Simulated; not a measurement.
`C[SiH2][SiH2][SiH2]F` + H₂O → `C[SiH2][SiH2]O` + `F[SiH3]`  (formal hydrolysis of the Si–Si bond)

Gas-phase electronic energies from the program, PBE0-D4/def2-TZVP geometries. CCSD(T)/CBS is the MP2 limit (def2-TZVPP, def2-QZVPP) plus CCSD(T) − MP2 in def2-TZVPP, frozen cores. This one scheme is used for every species. DFT in def2-TZVPP. Each species was taken in one conformer, which may not be the lowest.

Problem. Is it downhill or uphill in electronic energy at CCSD(T)/CBS, and by how much? (An estimate is asked.)

Solution. Computed: Downhill: ΔE = -16.9 kcal/mol.

Problem. What do these levels give: r2SCAN-D4, ωB97M-V, PBE, MP2/def2-TZVPP, SCS-MP2/def2-QZVPP, HF/CBS(def2)? (Best estimate.)

Solution. The program gave: r2SCAN-D4 -16.3, ωB97M-V -18.3, PBE -13.4, MP2/def2-TZVPP -19.1, SCS-MP2/def2-QZVPP -20.4, HF/CBS(def2) -24.9 kcal/mol.

Largest T1 diagnostic among the species: 0.012.

From PBE to PBE0 (25 % exact exchange), in def2-TZVPP and without D4, ΔE moves by −1.2 kcal/mol. In def2-TZVPP, CCSD(T) changes the Hartree–Fock value by +6.9 kcal/mol (the triples alone add +0.9 kcal/mol) and MP2 changes it by +5.4 kcal/mol. The D4 term adds +2.1 kcal/mol with B3LYP and +1.3 kcal/mol with PBE0; it sums over pairs of atoms, weighted by their polarisabilities, and B3LYP, whose exchange is more repulsive, gets the larger term.

B3LYP here is the variant with VWN-RPA as its local correlation; programs differ in this.

Wall-clock times of runs on species here (3 to 14 atoms): PBE0-D4/def2-TZVPP single point (4 runs), 0.2 to 2.9 s each on 2 to 4 threads, plus one NVIDIA H100 GPU for one of the runs; PBE0-D4/def2-TZVP relaxation (4 runs), 0.8 to 36 s each on 2 to 4 threads, plus one NVIDIA H100 GPU for one of the runs. They ran on AMD EPYC 7R13 or Arm Neoverse V1 (where recorded). Some hosts and some GPUs were shared, and the program was a development build.
